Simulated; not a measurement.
Reaction (substitution at a C–N bond): `CNB(F)F` + `O[AsH][SiH3]` → `CO[AsH][SiH3]` + `NB(F)F`

Computed with an electronic-structure code on PBE0-D4/def2-TZVP structures; ΔE is electronic, products minus reactants. CCSD(T)/CBS is the MP2 limit (def2-TZVPP, def2-QZVPP) plus CCSD(T) − MP2 in def2-TZVPP, frozen cores. DFT in def2-TZVPP. B3LYP here is the variant with VWN-RPA as its local correlation; programs differ in this. HSE06 is defined as in plane-wave codes. For As outer-core shells are correlated without core-valence functions, which leaves a few kJ/mol of doubt a bond. Scalar relativity is left out up to krypton. Each species was taken in one conformer, which may not be the lowest.

`CNB(F)F`:

Cartesian coordinates in Å:
```
C -0.607 0.383 0.909
N -0.202 0.183 -0.463
B 0.875 -0.582 -0.897
F 1.664 -1.228 -0.041
F 1.155 -0.695 -2.194
H -1.621 0.014 1.087
H 0.070 -0.163 1.566
H -0.571 1.439 1.190
H -0.762 0.648 -1.157
```

`O[AsH][SiH3]`:

Cartesian coordinates in Å:
```
O -0.374 1.406 -1.285
As -1.010 0.790 0.298
Si 0.429 -1.096 0.368
H -1.109 1.801 -1.760
H -0.067 1.596 1.196
H 0.405 -1.632 1.756
H 1.818 -0.735 -0.011
H -0.092 -2.130 -0.562
```

`CO[AsH][SiH3]`:

```xyz
11

C     0.109   -2.165   -0.416
O     0.245   -0.763   -0.463
As   -0.051    0.083    1.108
Si    0.215    2.233    0.141
H     0.467   -2.559   -1.370
H    -0.938   -2.467   -0.287
H     0.702   -2.613    0.391
H    -1.582    0.193    0.998
H     1.657    2.470   -0.118
H    -0.553    2.362   -1.122
H    -0.271    3.227    1.137
```

`NB(F)F`:

```xyz
6

N    -0.153   -0.710    0.174
B     0.132    0.614   -0.150
F    -0.832    1.464   -0.488
F     1.380    1.073   -0.133
H     0.561   -1.366    0.431
H    -1.088   -1.075    0.167
```

| level | ΔE (kcal/mol) | difference from CCSD(T)/CBS |
| --- | --- | --- |
| revPBE-D4 | 3.9 | -0.2 |
| ωB97X-V | 3.9 | -0.2 |
| PBE-QIDH | 4.4 | 0.3 |
| revPBE | 4.2 | 0.1 |
| PBE0 | 4.6 | 0.5 |
| B3LYP | 3.8 | -0.3 |
| HSE06 | 4.5 | 0.4 |
| RPA@PBE/def2-TZVPP | 3.6 | -0.5 |
| MP2/def2-SVP | 3.9 | -0.2 |
| CCSD(T)/def2-TZVPP | 3.8 | -0.3 |
| CCSD(T)/CBS | 4.1 | 0 |

Largest T1 diagnostic among the species: 0.012.

Leaving LDA and LC-ωPBE aside and taking each functional with its dispersion term where it has one, the values, not all of them listed here, spread over 1.3 kcal/mol, from BLYP-D4 to PBE-QIDH.

CCSD(T)/CBS has its own doubt, a few kJ/mol and more with outer-core shells, so smaller differences from it don't rank the levels.

Wall times of runs on species here (6 to 11 atoms): revPBE-D4/def2-TZVPP single point (4 runs), 1.4 to 4.8 s each; PBE-D4/def2-TZVPP single point (4 runs), 2.2 to 5.5 s each; LC-wPBE/def2-TZVPP single point (2 runs), 3 to 6.5 s each; wB97X-V/def2-TZVPP single point (4 runs), 6 to 22 s each; PBE0-D4/def2-TZVP relaxation (4 runs), 17 s to 2.6 min each; PBE0-D4/def2-TZVP vibrational analysis (4 runs), 53 s to 13 min each. They ran on 2 threads of Arm Neoverse V1 (where recorded). Some hosts were shared with other jobs. The program was a development build.
